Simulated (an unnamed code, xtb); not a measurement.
One start relaxed at several levels (xtb for GFN2-xTB, else the unnamed code in def2-TZVPD; correlated levels with the program's default frozen cores; the unnamed code runs restricted): [ZnH3]−, start shape: trigonal planar.

```xyz
4

Zn     0.0000     0.0000     0.0000
H     -0.0828     1.1536    -1.0589
H     -1.2482    -0.3428     0.8851
H      1.3309    -0.8107     0.1737
```
Charge -1, spin multiplicity 1.

Bonds are judged by distance (1.2 times the sum of covalent radii, 1.32 for bridging hydrogen, 1.5 where pieces are held stiffly; atoms across a flat four-ring of two O, N, S or halogen bridges, and doubly bridged s-block atoms, are not joined).

```
level     first stationary point  lowering from it (kcal/mol)              final structure  point group  Zn–H bonds (Å)  lowest mode (cm⁻¹)  rough cost (core-s, shared machine)
--------  ----------------------  ---------------------------  ---------------------------  -----------  --------------  ------------------  -----------------------------------
GFN2-xTB                 minimum                          0.0  same bonds, trigonal planar          D3h           1.601                 478                                    -
HF                       minimum                          0.0  same bonds, trigonal planar          D3h           1.700                 623                                   10
MP2                      minimum                          0.0  same bonds, trigonal planar          D3h           1.625                 637                                   20
CCSD(T)                  minimum                          0.0  same bonds, trigonal planar          D3h           1.652                 612                                  300
```

MP2, CCSD(T): Frozen core orbitals: 5, fewer than the noble-gas cores hold.
